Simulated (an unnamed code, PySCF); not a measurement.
Gas-phase reaction (SMILES): F[Si](Cl)(Cl)Cl + [H][H] (H2) → Cl[SiH](Cl)Cl [trichlorosilane] + F (HF); hydrogen cleaves one Si-F bond, a model of a ligand-exchange step.

Geometries: B3LYP-D3(BJ)/def2-TZVP minima from the unnamed code. Cores are frozen in the correlated levels unless marked. Spin-orbit coupling is left out. Non-relativistic. Basis-set limits of correlation are two-point, X^-3; Hartree-Fock from the larger set (for Q and 5 zeta extrapolated as (X+1)exp(-9√X)). Thermal terms are rigid-rotor harmonic-oscillator values from B3LYP-D3(BJ) frequencies (PySCF) at 298.15 K and 1 atm. 1 Eh = 627.5095 kcal/mol.

```csv
species,"E, CCSD(T)/CBS(cc-pV(Q+d)Z,cc-pV(5+d)Z) (unnamed code) (Eh)","E, PBE-D3(BJ)/def2-TZVPD (unnamed code + dftd3) (Eh)",H - E (Eh),G - E (Eh)
F[Si](Cl)(Cl)Cl,-1768.42500,-1769.46658,0.01555,-0.02216
[H][H] (H2),-1.17453,-1.16598,0.01336,-0.00144
Cl[SiH](Cl)Cl,-1669.15790,-1670.19619,0.02027,-0.01548
F (HF),-100.39528,-100.39533,0.01259,-0.00713
```

Q: Work out ΔE and ΔH, ΔG, ΔS and the equilibrium constant at 298.15 K at the first level, then ΔH at the second.

A: 
1. ΔE = [(-1669.15790) + (-100.39528)] - [(-1768.42500) + (-1.17453)] = 0.04635 Eh = 29.1 kcal/mol at CCSD(T)/CBS(cc-pV(Q+d)Z,cc-pV(5+d)Z).
2. The terms H - E add up to 0.00395 Eh, so ΔH = (0.04635 + (0.00395))×627.5095 = 31.6 kcal/mol.
3. The terms G - E add up to 0.00099 Eh, so ΔG = 29.7 kcal/mol, and ΔS = (0.00395 - (0.00099))×627509.5/298.15 = 6.2 cal/(mol K).
4. log10 K = -ΔG/(RT ln 10) = -21.8, with RT ln 10 = 1.3642 kcal/mol.
5. At PBE-D3(BJ)/def2-TZVPD the same steps give ΔE = 25.8 and ΔH = 28.2 kcal/mol, both lower than at the first level.
6. These values are not checked against measurement here, since the tables used lack a sound gas-phase enthalpy of formation for at least one species.
